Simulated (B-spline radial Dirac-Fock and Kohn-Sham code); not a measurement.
**Kohn-Sham estimates against Dirac-Fock for the levels of Cm⁹¹⁺**

System: the Cm⁹¹⁺ ion, configuration [He] 2s2 2p1.

The density-functional columns are spherical, spin-unpolarised Dirac-Kohn-Sham results without Breit or QED terms: −ε is minus the orbital energy of the initial state and ΔSCF the difference of two total energies. The reference in the last column comes from relaxed Dirac-Fock hole states (ΔSCF) with Breit and QED corrections and a finite nucleus. All numbers are from a radial B-spline solver, in eV; a selection of levels is shown. For the 1s level of heavy atoms much of the gap between ΔSCF and the reference is the Breit and QED part, -742.3 eV here; for other levels the error of the functional can be larger.

```
level    LDA −ε  LDA ΔSCF  Dirac-Fock
   1s  141051.2  141966.7    141198.1
   2s   35441.3   35665.3     35542.0
   2p   31637.4   31880.0     31838.6
```

Values without a named source are computed, but for edge energies of neutral atoms, which are taken from tables.
